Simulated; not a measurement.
Isolated molecules relaxed with PBE0-D4/def2-TZVP; ΔE leaves out vibrations. CBS: MP2 limit from def2 TZ/QZ plus the TZ coupled-cluster correction, frozen cores. This one scheme is used for every species. Functionals use def2-TZVPP. B3LYP here is the variant with VWN-RPA as its local correlation; programs differ in this. def2 core potentials past Kr. For I outer-core shells are correlated without core-valence functions, which leaves a few kJ/mol of doubt a bond. One conformer a species, not always the lowest.

Reaction (formal exchange of groups at the Al–O bond): `CC[O][AlH][I]` + CH₄ → `[CH3][AlH][I]` + `CCO`

| level | ΔE (kcal/mol) | difference from CCSD(T)/CBS |
| --- | --- | --- |
| r2SCAN-D4 | 35.0 | 0.3 |
| PBE | 31.8 | -2.9 |
| r2SCAN | 34.7 | 0.0 |
| B3LYP | 34.6 | -0.1 |
| HF/def2-TZVPP | 36.0 | 1.3 |
| MP2/def2-TZVPP | 35.9 | 1.2 |
| CCSD(T)/def2-TZVPP | 34.9 | 0.2 |
| HF/def2-QZVPP | 36.2 | 1.5 |
| MP2/CBS(def2) | 35.6 | 0.9 |
| CCSD/CBS(def2) | 34.7 | 0.0 |
| CCSD(T)/CBS | 34.7 | 0 |

Largest T1 diagnostic among the species: 0.010.

The D4 term adds +1.3 kcal/mol with B3LYP and +0.8 kcal/mol with PBE0; it sums over pairs of atoms, weighted by their polarisabilities, and B3LYP, whose exchange is more repulsive, gets the larger term.

CCSD(T)/CBS has its own doubt, a few kJ/mol and more with outer-core shells, so smaller differences from it don't rank the levels.

Wall times of runs on species here (5 to 11 atoms): PBE0-D4/def2-TZVPP single point (4 runs), 0.25 to 4.5 s each on 2 to 4 threads; CCSD(T)/def2-QZVPP single point, 4.8 s on 2 threads; MP2/def2-QZVPP single point (3 runs), 10 to 32 s each on 2 to 4 threads; PBE0-D4/def2-TZVP vibrational analysis (3 runs), 1.7 to 68 s each on 2 threads. The processor was Arm Neoverse V1 (where recorded). Some hosts were shared, so the times are rough. The program was a development build.
